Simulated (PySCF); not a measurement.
Species: (Me)3Hf-O-SiH3, C3H12HfOSi (singlet state).
Structure used (PBE0-D3(BJ)/def2-SVP), in Å, numbered top down from 1:
```xyz
18
C3H12HfOSi angstrom
Hf    -0.291    0.021   -0.232
C     -0.664    2.156   -0.702
C     -2.190   -0.840    0.528
C      0.196   -0.989   -2.146
O      1.167   -0.154    1.044
Si     2.410   -0.302    2.135
H      0.245    2.683   -1.046
H     -1.055    2.718    0.166
H     -1.416    2.245   -1.509
H     -2.096   -1.415    1.465
H     -2.928   -0.036    0.712
H     -2.634   -1.516   -0.228
H      0.512   -2.040   -2.014
H     -0.691   -0.998   -2.809
H      1.005   -0.475   -2.696
H      2.063    0.410    3.402
H      3.658    0.292    1.569
H      2.652   -1.745    2.438
```

Method used: PBE0-D3(BJ)/def2-SVP geometry optimisation, gas phase, def2 core potentials past Kr in PySCF.

Which atoms are bound to Hf1, and at what distances?

4 atoms: O5 1.946 Å, C2 2.218 Å, C4 2.218 Å, C3 2.219 Å. The nearest atom not counted as bound is H14, at 2.80 Å (others tie with it).

List the angles at Hf1.

```tsv
angle	degrees	distance of the outer atoms (Å)
C3–Hf1–O5	112.4	3.46
C4–Hf1–O5	111.1	3.44
C2–Hf1–O5	110.6	3.43
C3–Hf1–C4	107.9	3.59
C2–Hf1–C3	107.6	3.58
C2–Hf1–C4	107.0	3.57
```

What is the shape at Hf1?

Tetrahedral: angles from 107.0° to 112.4°; τ4 = (360° − α − β)/141° = 0.97 with α and β the two widest (0 for a square, 1 for a tetrahedron).

What are the other bond lengths?

C2–H7 and 8 like bonds 1.106 Å; O5–Si6 1.660 Å; Si6–H16, Si6–H17, Si6–H18 1.494 Å.

Give some angles away from the centre.

Hf1–O5–Si6 179.9°.

Point group: near Cs, missed by 0.34 Å at most; the miss may be what the optimiser left on a soft mode. Charge 0, singlet. PBE0-D3(BJ)/def2-SVP frequencies: not computed here.

Timing: the PBE0-D3(BJ)/def2-SVP geometry optimisation behind this (18 atoms in its input) took 5 min of wall time on one thread of Arm Neoverse V1, with a peak memory of 0.68 GiB. The host was shared, so the time is rough.
